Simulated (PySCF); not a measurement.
Someone meant to run HF/6-31G* (PySCF) on C$_{2}$H$_{8}$GaN, charge +1, doublet, geometry from GFN2-xTB (such geometries of metal compounds can be far from the true shape) (a state made from the parent by changing its charge; the spin is typed, not shown lowest).

Here is a job for PySCF.
```python
from pyscf import gto, scf

mol = gto.M(
    atom='''
Ga   -0.013540    0.004292   -0.010468
C    -1.566712   -1.377174   -0.074432
H    -1.130292   -2.334570   -0.364218
H    -2.287403   -1.012857   -0.807908
H    -1.990523   -1.424886    0.930150
C     0.167879    1.820553   -1.007045
H     1.025071    1.730899   -1.676568
H     0.338973    2.585390   -0.247573
H    -0.764054    1.980057   -1.551259
N     1.410775   -0.447164    1.090710
H     1.519892   -0.192178    2.068893
H     2.225649   -0.995021    0.826889
''',
    basis='6-31g*',
    charge=1,
    spin=1,
    verbose=4,
)

mf = scf.UHF(mol)
mf.kernel
print('E =', mf.e_tot)
```

What the program printed (banner, timings and long lists left out):

```
PySCF version 2.14.0

[INPUT] verbose = 4
[INPUT] num. atoms = 12
[INPUT] num. electrons = 57
[INPUT] charge = 1
[INPUT] spin (= nelec alpha-beta = 2S) = 1
[INPUT] symmetry False subgroup None
[INPUT] Mole.unit = angstrom
[INPUT] Symbol           X                Y                Z      unit          X                Y                Z       unit  Magmom
[INPUT]  1 Ga    -0.013540000000   0.004292000000  -0.010468000000 AA   -0.025586891727   0.008110704527  -0.019781653072 Bohr   0.0
[INPUT]  2 C     -1.566712000000  -1.377174000000  -0.074432000000 AA   -2.960656596070  -2.602481685872  -0.140656094904 Bohr   0.0
[INPUT]  3 H     -1.130292000000  -2.334570000000  -0.364218000000 AA   -2.135942320787  -4.411697918626  -0.688272269637 Bohr   0.0
[INPUT]  4 H     -2.287403000000  -1.012857000000  -0.807908000000 AA   -4.322565206508  -1.914022333349  -1.526724853845 Bohr   0.0
[INPUT]  5 H     -1.990523000000  -1.424886000000   0.930150000000 AA   -3.761543314648  -2.692644298727   1.757728754764 Bohr   0.0
[INPUT]  6 C      0.167879000000   1.820553000000  -1.007045000000 AA    0.317245332066   3.440346565255  -1.903039245113 Bohr   0.0
[INPUT]  7 H      1.025071000000   1.730899000000  -1.676568000000 AA    1.937103448234   3.270925059284  -3.168254349210 Bohr   0.0
[INPUT]  8 H      0.338973000000   2.585390000000  -0.247573000000 AA    0.640566133622   4.885679025189  -0.467845165837 Bohr   0.0
[INPUT]  9 H     -0.764054000000   1.980057000000  -1.551259000000 AA   -1.443852804378   3.741765441028  -2.931454658267 Bohr   0.0
[INPUT] 10 N      1.410775000000  -0.447164000000   1.090710000000 AA    2.665978373383  -0.845017492765   2.061143181324 Bohr   0.0
[INPUT] 11 H      1.519892000000  -0.192178000000   2.068893000000 AA    2.872179618917  -0.363163787167   3.909641151030 Bohr   0.0
[INPUT] 12 H      2.225649000000  -0.995021000000   0.826889000000 AA    4.205867059412  -1.880317178191   1.562593745415 Bohr   0.0

nuclear repulsion = 268.428880998508
number of shells = 46
number of NR pGTOs = 208
number of NR cGTOs = 90
basis = 6-31g*
ecp = {}
E = 0
```

Problem. What went wrong, and how is it mended?

Solution. mf.kernel was named but not called. No SCF is run; the script ends without an error and prints an energy of 0. Mend: mf.kernel().
```diff
 mf = scf.UHF(mol)
-mf.kernel
-print('E =', mf.e_tot)
+mf.kernel()
```
The mended run converges to -2057.53865 Eh.
